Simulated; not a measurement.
Consider the cleavage of the Si–B bond: `CB[SiH2]C` + `[SH][GaH2]` → `C[SiH2][S][GaH2]` + `BC`.

Isolated molecules relaxed with PBE0-D4/def2-TZVP; ΔE leaves out vibrations. CCSD(T)/CBS is the MP2 limit (def2-TZVPP, def2-QZVPP) plus CCSD(T) − MP2 in def2-TZVPP, frozen cores. This one scheme is used for every species. DFT in def2-TZVPP. B3LYP here is the variant with VWN-RPA as its local correlation; programs differ in this. For Ga outer-core shells are correlated without core-valence functions, which leaves a few kJ/mol of doubt a bond. Scalar relativity is left out up to krypton. Each species was taken in one conformer, which may not be the lowest.

```csv
level,ΔE (kJ/mol),difference from CCSD(T)/CBS
PBE-D4,-76.7,12.0
r2SCAN-D4,-83.8,4.9
PBE0-D4,-82.1,6.6
B3LYP-D4,-85.2,3.5
ωB97X-V,-83.6,5.1
B2PLYP,-85.6,3.1
HF/def2-TZVPP,-90.6,-1.9
MP2/def2-QZVPP,-99.2,-10.5
HF/CBS(def2),-90.8,-2.1
CCSD/CBS(def2),-87.7,1.0
CCSD(T)/CBS,-88.7,0
```

Largest T1 diagnostic among the species: 0.013.

The D4 term adds −6.9 kJ/mol with B3LYP and −3.6 kJ/mol with PBE0; it sums over pairs of atoms, weighted by their polarisabilities, and B3LYP, whose exchange is more repulsive, gets the larger term. From PBE to PBE0 (25 % exact exchange), in def2-TZVPP and without D4, ΔE moves by −5.9 kJ/mol.

CCSD(T)/CBS has its own doubt, a few kJ/mol and more with outer-core shells, so smaller differences from it don't rank the levels.

Wall times of runs on species here (5 to 13 atoms): PBE-D4/def2-TZVPP single point (4 runs), 1.3 to 4 s each on 2 to 4 threads; PBE0-D4/def2-TZVP vibrational analysis (3 runs), 30 to 46 s each on 2 threads, plus one NVIDIA H100 GPU for one of the runs. They ran on AMD EPYC 7R13 or Arm Neoverse V2 (where recorded). Some hosts and some GPUs were shared, so the times are rough. The program was a development build.
